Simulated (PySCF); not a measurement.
C4H9FGe.
Z-matrix (Å and degrees, PBE0-D3(BJ)/def2-SVP geometry), rows numbered from 1:
```
C 
C   1  1.5114
Ge  2  1.9942  1  125.89
C   3  1.9837  2   73.91  1  -141.75
C   4  1.5332  3   87.64  2    19.93
F   5  1.3868  2  108.25  1    41.14
H   1  1.1038  2  111.46  3   172.59
H   1  1.1002  2  111.26  3   -67.39
H   1  1.0992  2  110.90  3    52.96
H   2  1.1043  1  111.16  3   128.43
H   3  1.5380  2  115.97  1   -30.95
H   3  1.5419  2  118.84  1   103.78
H   4  1.1001  3  110.79  2   -92.40
H   4  1.0979  3  121.78  2   136.54
H   5  1.1064  2  115.40  1   -78.05
```

The closed-shell ground state was solved at several levels (PySCF, density fitting, gas phase). Relativistic effects, spin–orbit coupling among them, are left out although an element past zinc is present.

```json
{"level": "B3LYP/def2-SVPD", "basis functions": "213", "total energy (Eh)": "-2334.2704", "HOMO (eV)": "-7.49", "LUMO (eV)": "-0.12", "gap (eV)": "7.37", "dipole (D)": "1.79"}
{"level": "PBE0/pcSseg-1", "basis functions": "171", "total energy (Eh)": "-2333.8631", "HOMO (eV)": "-7.71", "LUMO (eV)": "0.43", "gap (eV)": "8.14", "dipole (D)": "1.73"}
{"level": "B3LYP/pcJ-1 (pcSseg-1 on Ge)", "basis functions": "266", "total energy (Eh)": "-2334.5059", "HOMO (eV)": "-7.49", "LUMO (eV)": "0.22", "gap (eV)": "7.71", "dipole (D)": "1.73"}
```

Problem. What might PBE/pcSseg-2 (369 basis functions) give for the same quantities?

Solution. Total energy -2334.1800 Eh, HOMO -6.46 eV, LUMO -0.68 eV, gap 5.78 eV, dipole 1.65 D.

Problem. Over all these levels, which gives the widest orbital gap and which the narrowest?

Solution. PBE0/pcSseg-1 (global hybrid, 25 % exact exchange) has the widest, 8.14 eV, and PBE/pcSseg-2 (GGA) the narrowest, 5.78 eV. Functional and basis both differ between the two, so the spread mixes both effects.

Problem. How far do the dipole and the HOMO energy spread over the levels?

Solution. The dipole runs from 1.65 to 1.79 D (mean 1.73 D) and the HOMO from -7.71 to -6.46 eV.

One conformer stands for the species.

Cost: 4 timed runs behind this (inputs of 15 atoms) needed 23 to 88 s of wall time each, on one thread of Arm Neoverse V2 (where recorded). For example: PBE0/pcSseg-1 NMR shielding, 23 s; PBE/pcSseg-2 NMR shielding, 78 s; TDDFT B3LYP/def2-SVPD, 88 s. This isn't a like-for-like benchmark. Some hosts were shared with other jobs.
